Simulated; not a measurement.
Ligand exchange: NaI + C3H8S → NaSH + C3H7I

Species: NaI (Sodium Iodide), singlet; C3H8S (2-propanethiol) `CC(C)S`, singlet; NaSH `[Na][SH]`, singlet; C3H7I (2-iodopropane) `CC(C)I`, singlet. The partners trade I for SH: Na–I and C–SH bonds give way to Na–SH and C–I.

Shapes, held fixed at every level: PBE0-D4/def2-TZVP. Flexible molecules stand in one conformer, not always the lowest. Programs: an electronic-structure code. The zero-point and thermal change to 298 K, harmonic and unscaled (PBE0-D4/def2-TZVP), is -4.7 kJ/mol.

```tsv
level	kind	ΔH(298 K) (kJ/mol)	less CCSD(T)/def2-TZVPP	core time (sum over the molecules)
PBE-D4/def2-TZVPP	GGA	+87.1	-5.6	17 s
r2SCAN-D4/def2-TZVPP	meta-GGA	+97.6	+4.9	31 s
BHLYP-D4/def2-TZVPP	global hybrid	+104.5	+11.8	24 s
B2PLYP/def2-TZVPP	double hybrid	+95.0	+2.3	36 s
CCSD(T)/def2-SVP	coupled cluster or CI	+119.5	+26.8	34 s
CCSD/def2-SVP	coupled cluster or CI	+122.4	+29.7	–
CCSD(T)/def2-TZVPP	coupled cluster or CI	+92.7	0.0	14 min
```

The highest level, CCSD(T)/def2-TZVPP, gives ΔH(298 K) = +92.7 kJ/mol; the levels span +87.1 to +122.4. The column of differences is taken from that level and isn't an error. No measured value is set beside it here. For atoms past krypton def2 sets carry core potentials with scalar relativity. Correlated rows may include outer-core shells of I, Na, which these sets cover unevenly. Core time is wall time times threads, on shared x86 and Arm servers, and rough.

Cost: 22 timed runs behind this (inputs of 2 to 12 atoms) took 0.65 s to 2.6 min of wall time each (median 2.9 s), on 2 to 4 threads of AMD EPYC 7R13 or Arm Neoverse V2 (where recorded). Among them: PBE-D4/def2-TZVPP single point (3 runs), 0.81 to 2 s each; CCSD(T)/def2-TZVPP single point (3 runs), 2.4 s to 2.6 min each. Each time covers all that its run computed. Some hosts were shared, so the times are rough. The program was a development build.
